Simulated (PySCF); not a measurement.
Constitutional and geometric isomers with formula CH6B2O. Gas-phase values, no solvent. One relaxed conformer stands for each flexible species; it need not be the lowest. Strings in code marks are SMILES.

The vertical ionisation energy (Delta-SCF) from two functionals at the same geometries (B3LYP-D3(BJ)/def2-TZVP), both in PySCF: PBE-D3(BJ)/def2-TZVP and B3LYP-D3(BJ)/def2-TZVP. B3LYP has the VWN-RPA correlation part, as in Gaussian. Delta-SCF ions had no search for a lower state. 

```json
[
 {"species": "`CBBO` (C–B–B–O torsion -95°, B–B–O–H torsion 0°)", "PBE-D3(BJ)/def2-TZVP (eV)": "9.43", "B3LYP-D3(BJ)/def2-TZVP (eV)": "9.81"},
 {"species": "`BBOC`", "PBE-D3(BJ)/def2-TZVP (eV)": "9.74", "B3LYP-D3(BJ)/def2-TZVP (eV)": "10.06"},
 {"species": "`BC(B)O`", "PBE-D3(BJ)/def2-TZVP (eV)": "10.27", "B3LYP-D3(BJ)/def2-TZVP (eV)": "10.51"},
 {"species": "`O(CB)B`", "PBE-D3(BJ)/def2-TZVP (eV)": "10.40", "B3LYP-D3(BJ)/def2-TZVP (eV)": "10.85"},
 {"species": "`C(O)BB`", "PBE-D3(BJ)/def2-TZVP (eV)": "9.62", "B3LYP-D3(BJ)/def2-TZVP (eV)": "10.04"},
 {"species": "`BB(C)O`", "PBE-D3(BJ)/def2-TZVP (eV)": "9.76", "B3LYP-D3(BJ)/def2-TZVP (eV)": "10.08"}
]
```

Over these rows, drawn at random from the members with no instability flagged (it was tested for open shells, ions and some series alone), PBE minus B3LYP-D3(BJ): mean -0.36 eV, from -0.45 eV to -0.25 eV.
